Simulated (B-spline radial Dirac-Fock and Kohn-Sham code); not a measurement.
How the binding energies of Rf²⁷⁺ add up

System: Rf²⁷⁺, configuration [Xe] 4f14 5d9 (predicted ground configuration); nuclear rms radius 5.9532 fm (A = 267).

The computed values come from an atomic code on a B-spline grid: Dirac-Fock (average of configuration) total-energy differences with a finite nucleus, the Breit interaction including its frequency dependence, and self-energy and vacuum-polarisation corrections. No correlation. Energies are counted from the vacuum level. Subshells whose hole state is unreliable or did not converge are left out.

All terms are in eV, carry their sign (relaxation lowers the binding energy) and add up to the binding energy; ⟨r⟩ is the mean radius of the orbital in the initial state.

| subshell | −ε (Koopmans) | relaxation | Gaunt | retardation | QED | binding energy | ⟨r⟩ (bohr) |
| --- | --- | --- | --- | --- | --- | --- | --- |
| 1s | 158800.3 | -105.16 | -825.37 | 80.47 | -399.79 | 157550.5 | 0.011 |
| 2s | 31957.8 | -57.40 | -108.52 | 8.97 | -72.05 | 31728.8 | 0.046 |
| 2p1/2 | 30964.5 | -64.41 | -180.27 | 14.96 | -10.74 | 30724.1 | 0.037 |
| 2p3/2 | 23767.6 | -55.15 | -105.41 | 27.03 | -10.42 | 23623.6 | 0.049 |
| 3s | 9009.4 | -28.13 | -23.11 | 2.06 | -16.75 | 8943.4 | 0.121 |
| 3p1/2 | 8550.8 | -30.09 | -37.42 | 2.43 | -3.01 | 8482.7 | 0.113 |
| 3p3/2 | 6824.8 | -25.25 | -21.41 | 5.76 | -2.98 | 6780.9 | 0.134 |
| 3d3/2 | 6122.5 | -29.32 | -16.47 | 1.71 | 1.02 | 6079.5 | 0.115 |
| 4s | 3022.1 | -9.33 | -6.03 | 0.57 | -4.69 | 3002.6 | 0.260 |
| 4p1/2 | 2805.7 | -9.65 | -9.69 | 0.61 | -0.74 | 2786.2 | 0.257 |
| 4p3/2 | 2319.7 | -7.49 | -5.09 | 1.52 | -0.77 | 2307.8 | 0.295 |
| 4d3/2 | 1982.3 | -7.98 | -3.32 | 0.31 | 0.31 | 1971.6 | 0.288 |
| 4f5/2 | 1454.0 | -8.67 | -0.57 | -0.06 | 0.33 | 1445.0 | 0.279 |
| 4f7/2 | 1430.0 | -8.35 | -0.01 | -0.05 | 0.24 | 1421.8 | 0.284 |
| 5s | 1240.8 | -1.66 | -1.80 | 0.17 | -1.39 | 1236.1 | 0.514 |
| 5p1/2 | 1143.5 | -1.64 | -2.75 | 0.17 | -0.20 | 1139.1 | 0.523 |
| 5p3/2 | 1000.8 | -1.17 | -1.44 | 0.46 | -0.22 | 998.5 | 0.587 |
| 5d | 837.2 | -1.03 | -0.64 | 0.10 | 0.06 | 835.7 | 0.630 |

For the deepest level, K (1s), the Breit terms make up -0.473 % of the binding energy, QED -0.254 % and orbital relaxation -0.067 %.

Spin-orbit splittings: 2p 7100.4 eV, 3p 1701.8 eV, 4p 478.4 eV, 4f 23.17 eV, 5p 140.6 eV.

Going to the tabulated ground configuration of the next ion removes an electron from O4,5 (5d), computed at 835.7 eV. NIST lists 825 ± 4 eV as the ionisation energy of this species (theoretical), -10.74 eV from the computed value. Where a p, d or f shell is open in either ion the computed value averages over both j values and all terms, while the table refers to the lowest levels; that difference holds spin-orbit splitting (largest in heavy or highly charged ions), term energies where several electrons share open shells, and correlation, and it can reach 10 % or more.
